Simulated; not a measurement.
Results of a calculation; reference values are marked as such.
Task: These are the eigenvalues of the occupied orbitals of an atom or ion with whole-number occupations (eV). Code: a radial shooting solver on a logarithmic mesh with Libxc functionals. Model: non-relativistic Kohn-Sham, Wu-Cohen GGA, spin-polarised, spherical densities, point nucleus.

1s down: -129587.0
1s up: -129587.0
2s up: -23044.53
2s down: -23044.51
2p up: -22390.35
2p down: -22390.34
3s up: -6047.090
3s down: -6047.084
3p up: -5717.683
3p down: -5717.677
3d up: -5101.138
3d down: -5101.126
4s up: -1627.808
4s down: -1627.795
4p up: -1468.950
4p down: -1468.936
4d up: -1170.685
4d down: -1170.668
4f up: -752.0764
4f down: -752.0612
5s up: -368.8506
5s down: -368.8208
5p up: -302.4457
5p down: -302.4161
5d up: -183.4471
5d down: -183.4127
6s up: -58.0000
6s down: -57.5940
6p up: -39.1568
5f up: -38.9250
5f down: -38.8232
6p down: -38.6613
6d up: -12.5684
7s up: -10.3564
7s down: -9.9991

Which element is it, and in what charge state? The configuration may be excited. Open shells, if any, are filled with parallel spins first.

Result: Z = 104, rutherfordium, charge +1: Rf+ in [Rn] 5f14 6d1 7s2. The list shows which subshells hold electrons but not how many an open one holds; the 1s level, -4762.2 hartree, gives Z - s = 97.6 by -(Z - s)^2/2, which with screening narrows Z to a few neighbours, and the depths of the outer levels then fix element, charge and occupations together.

The run behind this took 0.42 s of wall time on one thread (processor not recorded).
